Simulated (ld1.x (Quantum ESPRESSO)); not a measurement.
# Building the TM potential for Hg (Z = 80) (Wu–Cohen, non-relativistic).

ld1.x (Quantum ESPRESSO) 7.5 was run on this input:

```
&input
   title='Hg', zed=80., rel=0, dft='WC', iswitch=3,
   config='[Xe] 4f14 5d10 6s2 6p0',
   nld=3, rlderiv=1.95, eminld=-9.0, emaxld=5.0, deld=0.04
 /
 &inputp
   pseudotype=2, tm=.true., lloc=-1, rcloc=1.40,
   nlcc=.false.,
   file_pseudopw='Hg.UPF', file_wfcaegen='ae.wfc', file_wfcncgen='nc.wfc', file_beta='beta', file_chi='chi'
 /
3
5S  1  0   2.00   0.00  1.80  1.80  0.0
5P  2  1   6.00   0.00  1.40  1.40  0.0
5D  3  2  10.00   0.00  1.55  1.55  0.0
 &test
   configts(1)='5s2 5p6 5d10 6s2 6p0'
 /
```

Command:

```bash
ld1.x < Hg.in > Hg.out
```

Resulting log (shortened: banner, matrices, multipoles, cross overlaps and the repeated all-electron block are left out):

```
[... start of the log left out ...]

     Message from routine run_pseudo:
     Warning: convergence not achieved
     Computing logarithmic derivative in   1.93817
     Computing the partial wave expansion
     R is outside the sphere for l=    0 j= 0.00
     R is outside the sphere for l=    1 j= 0.00
     R is outside the sphere for l=    2 j= 0.00

     ---------------------- Testing the pseudopotential ----------------------

     Hg

     atomic number is 80.00   valence charge is 20.00
     dft =WC   lsd =0 sic =0 latt =0  beta=0.20 tr2=1.0E-14
     mesh =1279 r(mesh) =  98.78773 xmin = -7.00 dx = 0.01250

     n l     nl             e AE (Ry)        e PS (Ry)    De AE-PS (Ry)
     1 0     5S   1( 2.00)       -6.83493       -5.42313       -1.41180  !
     2 1     5P   1( 6.00)       -4.51068       -3.09567       -1.41501  !
     3 2     5D   1(10.00)       -0.89145       -0.00000       -0.89145  !
     2 0     6S   1( 2.00)       -0.39204       -0.00000       -0.39204  !
     3 1     6P   1( 0.00)       -0.09302       -0.02791       -0.06511  !

     eps = 2.3E-03  iter =201

     Etot =  -36823.569154 Ry,  -18411.784577 Ha, -501010.181605 eV
     Etotps =  -277.758681 Ry,    -138.879341 Ha,   -3779.099376 eV

     Ekin =      80.490765 Ry,      40.245382 Ha,    1095.132642 eV
     Encl =    -618.983869 Ry,    -309.491934 Ha,   -8421.704563 eV
     Ehrt =     256.509617 Ry,     128.254809 Ha,    3489.991133 eV
     Ecxc =     -26.519564 Ry,     -13.259782 Ha,    -360.817046 eV
     Epseu=      30.744370 Ry,      15.372185 Ha,     418.298458 eV

     ---------------------- End of pseudopotential test ----------------------
```

The run took about 1.9 s on one core of a shared server CPU.
